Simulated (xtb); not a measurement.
xtb input:

```bash
xtb mol.xyz --gfn 2 --ohess tight --chrg 2 --uhf 0
```
mol.xyz:
```
2

O     -0.00010158     0.01350369    -0.52746117
O      0.00491230     0.03390237     0.55751068
```

Problem. What final total energy does it print?

Solution. -6.31322 Eh (GFN2-xTB).
